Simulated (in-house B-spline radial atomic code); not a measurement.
Orbital energies and mean radii along the 70-electron series, configuration 1s2 2s2 2p6 3s2 3p6 3d10 4s2 4p6 4d10 4f14 5s2 5p6 5d3/2(2). The effective charge is n√(-2ε), a non-relativistic measure. Computed with a B-spline radial code for spherical atoms: Dirac-Hartree-Fock, jj configuration that fills j = l - 1/2 first, finite nuclei.

| ion | Z | energy of 5p1/2 (Eh) | mean radius of 5p1/2 (bohr) | energy of 5p3/2 (Eh) | mean radius of 5p3/2 (bohr) | effective charge of 5p1/2 |
| --- | --- | --- | --- | --- | --- | --- |
| Pb12+ | 82 | -11.835 | 0.87077 | -10.73 | 0.93421 | 24.326 |
| Bi13+ | 83 | -13.082 | 0.84408 | -11.87 | 0.90645 | 25.575 |
| Po14+ | 84 | -14.381 | 0.81902 | -13.055 | 0.88046 | 26.815 |
| At15+ | 85 | ? | ? | ? | ? | ? |
| Rn16+ | 86 | ? | ? | ? | ? | ? |
| Fr17+ | 87 | -18.599 | 0.75207 | -16.884 | 0.81144 | 30.495 |
| Ra18+ | 88 | -20.112 | 0.7321 | -18.25 | 0.79096 | 31.711 |
| Ac19+ | 89 | -21.679 | 0.71313 | -19.66 | 0.77156 | 32.923 |
| Th20+ | 90 | -23.3 | 0.69507 | -21.116 | 0.75315 | 34.132 |
| Pa21+ | 91 | -24.977 | 0.67786 | -22.615 | 0.73566 | 35.339 |
| U22+ | 92 | -26.708 | 0.66144 | -24.159 | 0.719 | 36.543 |
| Np23+ | 93 | -28.496 | 0.64573 | -25.747 | 0.70311 | 37.747 |
| Pu24+ | 94 | -30.34 | 0.63069 | -27.38 | 0.68794 | 38.949 |
| Am25+ | 95 | -32.241 | 0.61627 | -29.057 | 0.67344 | 40.151 |
| Cm26+ | 96 | ? | ? | ? | ? | ? |
| Bk27+ | 97 | -36.218 | 0.58911 | -32.543 | 0.64626 | 42.555 |
| Cf28+ | 98 | -38.295 | 0.57631 | -34.353 | 0.6335 | 43.758 |

**Question.** Fill in the row of At15+.

**Answer.** energy of 5p1/2 (Eh): -15.734; mean radius of 5p1/2 (bohr): 0.79542; energy of 5p3/2 (Eh): -14.286; mean radius of 5p3/2 (bohr): 0.85607; effective charge of 5p1/2: 28.048.

**Question.** Fill in the row of Rn16+.

**Answer.** energy of 5p1/2 (Eh): -17.139; mean radius of 5p1/2 (bohr): 0.77315; energy of 5p3/2 (Eh): -15.562; mean radius of 5p3/2 (bohr): 0.8331; effective charge of 5p1/2: 29.274.

**Question.** Fill in the row of Cm26+.

**Answer.** energy of 5p1/2 (Eh): -34.201; mean radius of 5p1/2 (bohr): 0.60242; energy of 5p3/2 (Eh): -30.778; mean radius of 5p3/2 (bohr): 0.65956; effective charge of 5p1/2: 41.352.

**Question.** How does the screening of 5p1/2 change?

**Answer.** Z less the effective charge goes from 57.67 at Z = 82 to 54.24 at Z = 98; as the effective charge is taken from the energy by the non-relativistic formula, relativistic binding enters this too.

Time and hardware: 17 timed runs behind this took 0.71 to 2.4 s of wall time each (median 1.1 s), on one thread (processor not recorded).
